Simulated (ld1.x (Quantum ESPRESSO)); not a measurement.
Cutoff test, Sr (Z = 38), TM

Sr (Z = 38), norm-conserving Troullier–Martins (Kleinman–Bylander form), made with ld1.x (Quantum ESPRESSO) 7.5 (PBE, scalar-relativistic). Core [Ar] 3d10, reference 4s2 4p6 4d0 5s2 5p0. Waves: 4p (bound): rc 2.20 bohr; 4d (bound, empty): rc 3.80 bohr; 4f channel at -0.1 Ry: rc 3.40 bohr; 4s (bound): rc 1.20 bohr. Local part: the s channel. Core correction: a·sin(br)/r model core inside 1.14 bohr.

Occupied shells without a wave of their own: 5s. They enter only through the test configuration that unscreens the potential, and ld1.x also counts them in the model core charge.

The pseudo-atom Hamiltonian at the reference potential is diagonalised in spherical Bessel functions j_l(qr) that vanish at 20 bohr, with q² up to the cutoff. All-electron valence levels (Ry): 4p -1.6774, 5p -0.0944, 4d -0.0942, 4s -3.0061, 5s -0.2592.

**Question.** How do the lowest levels (Ry) of each channel move with the cutoff, and are there ghosts?

**Answer.**

| cutoff (Ry) | p #1 | p #2 | p #3 | p #4 | d #1 | d #2 | d #3 | f #1 | f #2 | s #1 | s #2 | Σ f·Δε (mRy) |
| --- | --- | --- | --- | --- | --- | --- | --- | --- | --- | --- | --- | --- |
| 8 | -1.5736 | -0.0858 | 0.0473 | 0.1814 | -0.0893 | 0.0485 | 0.1544 | 0.0906 | 0.2001 | -2.4921 | -0.2110 | 1750.8 |
| 15 | -1.6762 | -0.0954 | 0.0437 | 0.1751 | -0.0950 | 0.0460 | 0.1159 | 0.0906 | 0.2001 | -2.7866 | -0.2365 | 495.2 |
| 25 | -1.6772 | -0.0965 | 0.0432 | 0.1741 | -1.6676 | -0.0941 | 0.0481 | 0.0906 | 0.2001 | -2.9704 | -0.2567 | 80.8 |
| 40 | -1.6774 | -0.1187 | 0.0245 | 0.1072 | -5.7804 | -0.0942 | 0.0481 | 0.0906 | 0.2001 | -2.9864 | -0.2592 | 43.0 |
| 55 | -1.6774 | -0.4239 | -0.0802 | 0.0486 | -9.0578 | -0.0942 | 0.0481 | 0.0906 | 0.2001 | -2.9975 | -0.2601 | 19.0 |
| 80 | -1.6774 | -0.7047 | -0.0866 | 0.0468 | -9.5558 | -0.0942 | 0.0481 | 0.0906 | 0.2001 | -3.0053 | -0.2609 | 1.9 |
| 110 | -1.6774 | -0.8900 | -0.0884 | 0.0463 | -9.7626 | -0.0942 | 0.0481 | 0.0906 | 0.2001 | -3.0056 | -0.2609 | 1.2 |
| 160 | -1.6774 | -0.9043 | -0.0885 | 0.0462 | -9.8504 | -0.0942 | 0.0481 | 0.0906 | 0.2001 | -3.0061 | -0.2610 | 0.1 |
| 400 | -1.6774 | -0.9095 | -0.0886 | 0.0462 | -9.8626 | -0.0942 | 0.0481 | 0.0906 | 0.2001 | -3.0061 | -0.2610 | 0.0 |

Result: ghost states, extra bound levels that the all-electron valence spectrum of the same l lacks: d at -134.2 eV, p at -12.4 eV (a true bound ghost makes a file unfit for plane-wave use); 10 mRy is reached at 70 Ry and 1 mRy at 120 Ry.

Note: ghost states, extra bound levels that the all-electron valence spectrum of the same l lacks: d at -134.2 eV, p at -12.4 eV. A true bound ghost makes a file unfit for plane-wave use. ld1.x takes every shell without a wave as core, so the model core holds the 5s electrons as well and exchange and correlation see them twice. This cancels in the reference configuration, but the file is broken for other ones, and its errors say nothing about a proper core correction. Its largest configuration-test error is -701 meV.

The calculation behind this needed 1.9 s of wall time on one thread (processor not recorded).
